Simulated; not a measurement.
All-electron atom: the rubidium ion Rb4+ in [Ar] 3d10 4s1.75 4p3 4f0.25 (fractional occupations, a model configuration). All-electron calculation, Dirac Kohn-Sham, LDA (Slater exchange, Perdew-Wang correlation), spin-unpolarised, spherical densities, finite nucleus; open shells fill j = l - 1/2 first; Fermi nuclear charge, rms radius 4.2036 fm. Program: a radial shooting solver on a logarithmic mesh with Libxc functionals.

Normalised radial functions P(r) = r R(r) (large component), r in bohr:

```
   r/bohr * 4s1/2, o 4p3/2, + 4d3/2 (the largest magnitude, 0.965, reaches the edge; | marks zero, & curves that meet)
 0.002081                             &*
 0.002775                             & *
 0.003701                             & *
 0.004897                             &  *
 0.006531                             &  *
 0.008642                             &   *
  0.01153                             +o   *
  0.01525                             +o   *
  0.02034                             + o   *
  0.02713                             +  o *
   0.0359                             +   &
  0.04788                             |&    o
  0.06335                          *  |+     o
  0.08449                      *      | +     o
   0.1127                    *        |  +    o
   0.1491                     *       |    &
   0.1989                           *o|       +
   0.2631                     o       |       * +
   0.3509                o            |         +   *
   0.4681                  o          |       +   *
   0.6193                            o* +
    0.826            *          +     |           o
    1.093  *           +              |                      o
    1.458   *    +                    |                        o
    1.929        +    *               |                  o
    2.572              +        *     |        o
    3.431                     +      *|  o
     4.54                          +  &
    6.055                             &
    8.012                             &
    10.69                             &
```

4s1/2: eigenvalue -80.255 eV, 3 radial nodes at r = 0.0515, 0.209, 0.615 bohr, <r> = 1.35 bohr, 90 % of the charge inside 1.96 bohr. 4p3/2: eigenvalue -61.781 eV, 2 radial nodes at r = 0.189, 0.640 bohr, <r> = 1.51 bohr, 90 % of the charge inside 2.22 bohr. 4d3/2 (empty): eigenvalue -36.654 eV, 1 radial node at r = 0.670 bohr, <r> = 1.96 bohr, 90 % of the charge inside 2.93 bohr.

Run time: the calculation behind this took 0.11 s on one thread (processor not recorded).
